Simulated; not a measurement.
A set of 12 reactions (substitution), with CCSD(T)/CBS values in kJ/mol:

```
                                                                                   reaction     ΔE
                                                      `CC#CCCCCC` + H₂S → `CCCCS` + `CC#CC`    8.6
`C[CH]([SiH3])[InH2]` + `[OH][SnH]([Cl])[Cl]` → `C[O][SnH]([Cl])[Cl]` + `[SiH3][CH2][InH2]`   37.8
                                              `CCCCC(=O)CC` + `OCF` → `CCCOCF` + `CCC(C)=O`   24.6
                                                 `C=CC(=S)OC` + CH₃SH → `COC(=S)SC` + `C=C`   23.5
            `C=[C](C)[GeH3]` + `C[SiH2][NH][AlH2]` → `C[SiH2][N](C)[AlH2]` + `C=[CH][GeH3]`   57.8
                                            `CC/C=C(/C)CC` + `CBN` → `CBNC` + `C/C=C(/C)CC`   31.7
                               `COC(=O)CC=O` + `[GeH3][SeH]` → `O=C[Se][GeH3]` + `COC(C)=O`  -27.2
                `C[O][Al]([OH])[O]C` + `FB(Cl)[SeH]` → `C[Se]B(F)Cl` + `C[O][Al]([OH])[OH]`  -72.3
                                                        `CCCCSCC` + `BS` → `BSC` + `CCCSCC`    3.5
                                  `O=[CH][GaH][SiH3]` + `O=CO` → `O=COC=O` + `[SiH3][GaH2]`    7.8
             `C[CH2][Al]([CH3])[CH3]` + `BN[SiH2]Cl` → `BN(CC)[SiH2]Cl` + `[CH3][AlH][CH3]`   50.3
                                                      `FCCCOCF` + `OCF` → `FCCOCF` + `COCF`   49.4
```

Computed with an electronic-structure code on PBE0-D4/def2-TZVP structures; ΔE is electronic, products minus reactants. CCSD(T)/CBS is the MP2 limit (def2-TZVPP, def2-QZVPP) plus CCSD(T) − MP2 in def2-TZVPP, frozen cores. This one scheme is used for every species. Double bonds are as drawn, so ΔE can hold a change between cis and trans. Functionals use def2-TZVPP. B3LYP here is the variant with VWN-RPA as its local correlation; programs differ in this. Elements past krypton have def2 core potentials. For Ga, Ge, In, Se, Sn outer-core shells are correlated without core-valence functions, which leaves a few kJ/mol of doubt a bond. Scalar relativity is left out up to krypton. One conformer a species, not always the lowest.

Question: Give the mean, mean absolute and largest difference (level minus CCSD(T)/CBS, kJ/mol) for: PBE-D4, PBE0-D4, B3LYP-D4, ωB97X-V, r2SCAN, PBE0, B3LYP, HF/def2-TZVPP, SCS-MP2/def2-TZVPP, CCSD/def2-TZVPP, CCSD(T)/def2-TZVPP, MP2/def2-QZVPP, SCS-MP2/def2-QZVPP, MP2/CBS(def2). (Estimate.)

Answer: Computed: 
```
             level  mean  mean absolute  largest
            PBE-D4  -4.1            4.9    -13.1
           PBE0-D4  -1.8            2.8     -6.4
          B3LYP-D4  -3.4            5.0      9.6
           ωB97X-V  -2.0            4.8    -11.5
            r2SCAN  -4.1            6.0    -11.4
              PBE0  -2.3            4.4     -8.7
             B3LYP  -3.9            7.6    -16.2
     HF/def2-TZVPP  -1.2           12.1     22.3
SCS-MP2/def2-TZVPP  -1.0            1.9     -7.4
   CCSD/def2-TZVPP   0.7            3.9      8.7
CCSD(T)/def2-TZVPP  -0.3            2.5     -5.3
    MP2/def2-QZVPP  -0.1            3.5     -7.6
SCS-MP2/def2-QZVPP  -0.8            1.1     -4.6
     MP2/CBS(def2)   0.1            4.1     -8.9
```

The largest T1 diagnostic in the set is 0.017, for `O=COC=O` (customary mark 0.02).

CCSD(T)/CBS is a level of theory with its own doubt, and the functionals carry their triple-zeta basis error, so these figures describe this set and don't rank the functionals.

Wall-clock times of runs on species here (3 to 22 atoms): PBE0-D4/def2-TZVPP single point (47 runs), 0.25 to 15 s each on 2 to 4 threads, plus one NVIDIA H100 GPU for 9 of the runs; B3LYP-D4/def2-TZVPP single point (47 runs), 0.25 to 11 s each on 2 to 4 threads, plus one NVIDIA H100 GPU for 9 of the runs; wB97X-V/def2-TZVPP single point (47 runs), 0.45 to 14 s each on 2 to 4 threads, plus one NVIDIA H100 GPU for 9 of the runs; MP2/def2-QZVPP single point (40 runs), 4.2 to 45 s each on 2 to 4 threads, plus one NVIDIA H100 GPU for 9 of the runs; PBE0-D4/def2-TZVP relaxation (47 runs), 0.6 s to 2.5 min each on 2 to 4 threads, plus one NVIDIA H100 GPU for 9 of the runs; PBE0-D4/def2-TZVP vibrational analysis (34 runs), 2.9 s to 5.3 min each on 2 to 4 threads. They ran on various AMD EPYC, Arm Neoverse and Intel Xeon processors (where recorded). Some hosts and some GPUs were shared, and the program was a development build.
